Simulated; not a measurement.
The californium ion Cf+, 97 electrons, occupied as [Rn] 5f10 7s1. Calculated with a radial shooting solver on a logarithmic mesh with Libxc functionals: Dirac Kohn-Sham, PBE, spin-unpolarised, spherical densities, finite nucleus; open shells fill j = l - 1/2 first; Fermi nuclear charge, rms radius 5.84 fm (estimated from 0.836 A^(1/3) + 0.57 fm).

Unscreened Slater integrals over Kohn-Sham orbitals (hartree). Large and small components are both included. Empty in this configuration: 6d3/2.

F0(7s1/2,7s1/2): 0.25103
F0(7s1/2,5f7/2): 0.31694
G3(7s1/2,5f7/2): 0.019856
F0(7s1/2,5f5/2): 0.31805
G3(7s1/2,5f5/2): 0.018099
F0(7s1/2,6p3/2): 0.30638
G1(7s1/2,6p3/2): 0.039251
F0(7s1/2,6d3/2): 0.27241
G2(7s1/2,6d3/2): 0.11114
F0(5f7/2,5f7/2): 0.75283
F2(5f7/2,5f7/2): 0.36469
F4(5f7/2,5f7/2): 0.23555
F6(5f7/2,5f7/2): 0.17209
F0(5f7/2,5f5/2): 0.76690
F2(5f7/2,5f5/2): 0.37239
F4(5f7/2,5f5/2): 0.24083
G2(5f7/2,5f5/2): 0.37181
G4(5f7/2,5f5/2): 0.24053
G6(5f7/2,5f5/2): 0.17586
F0(5f7/2,6p3/2): 0.58786
F2(5f7/2,6p3/2): 0.25215
G2(5f7/2,6p3/2): 0.16602
G4(5f7/2,6p3/2): 0.12111
F0(5f7/2,6d3/2): 0.39603
F2(5f7/2,6d3/2): 0.11875
G3(5f7/2,6d3/2): 0.052747
G5(5f7/2,6d3/2): 0.038688
F0(5f5/2,5f5/2): 0.78162
F2(5f5/2,5f5/2): 0.38084
F4(5f5/2,5f5/2): 0.24670
F0(5f5/2,6p3/2): 0.59420
F2(5f5/2,6p3/2): 0.25025
G2(5f5/2,6p3/2): 0.15871
G4(5f5/2,6p3/2): 0.11674
F0(5f5/2,6d3/2): 0.39811
F2(5f5/2,6d3/2): 0.11520
G1(5f5/2,6d3/2): 0.068032
G3(5f5/2,6d3/2): 0.048535
F0(6p3/2,6p3/2): 0.51890
F2(6p3/2,6p3/2): 0.28210
F0(6p3/2,6d3/2): 0.37642
F2(6p3/2,6d3/2): 0.16928
G1(6p3/2,6d3/2): 0.18756
G3(6p3/2,6d3/2): 0.11514
F0(6d3/2,6d3/2): 0.31076
F2(6d3/2,6d3/2): 0.15747

Timing: the calculation behind this took 0.29 s of wall time on one thread (processor not recorded).
